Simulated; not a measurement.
Reaction (substitution at a C–B bond): `[F][Zn][CH2]BCl` + H₂S → `[F][Zn][CH2]S` + `BCl`

Calculated with an electronic-structure code (gas phase, PBE0-D4/def2-TZVP geometries, no zero-point term in ΔE). CBS: MP2 limit from def2 TZ/QZ plus the TZ coupled-cluster correction, frozen cores. This one scheme is used for every species. DFT in def2-TZVPP. B3LYP here is the variant with VWN-RPA as its local correlation; programs differ in this. Scalar relativity is left out up to krypton. One conformer a species, not always the lowest.

Task: Is it downhill or uphill in electronic energy at CCSD(T)/CBS, and by how much? (An estimate is asked.)

Result: Computed: Uphill: ΔE = +1.12 eV.

Task: What do these levels give: PBE0-D4, ωB97X-V, ωB97M-V, B2PLYP, PBE, B3LYP, HF/def2-TZVPP, MP2/def2-TZVPP, CCSD(T)/def2-TZVPP, SCS-MP2/def2-QZVPP, HF/CBS(def2), MP2/CBS(def2)? (Best estimate.)

Result: Computed: PBE0-D4 1.14, ωB97X-V 1.10, ωB97M-V 1.13, B2PLYP 1.11, PBE 1.09, B3LYP 1.08, HF/def2-TZVPP 1.08, MP2/def2-TZVPP 1.17, CCSD(T)/def2-TZVPP 1.16, SCS-MP2/def2-QZVPP 1.10, HF/CBS(def2) 1.07, MP2/CBS(def2) 1.14 eV.

Largest T1 diagnostic among the species: 0.016.

From PBE to PBE0 (25 % exact exchange), in def2-TZVPP and without D4, ΔE moves by +0.04 eV. In def2-TZVPP, CCSD(T) changes the Hartree–Fock value by +0.08 eV (the triples alone add +0.00 eV) and MP2 changes it by +0.10 eV.

Wall times of runs on species here (3 to 8 atoms): CCSD(T)/def2-TZVPP single point (2 runs), 0.3 to 1.1 s each on 2 threads; PBE0-D4/def2-TZVP relaxation (4 runs), 0.6 to 38 s each on 2 to 4 threads. The processor was Arm Neoverse V1 (where recorded). Some hosts were shared, so the times are rough. The program was a development build.
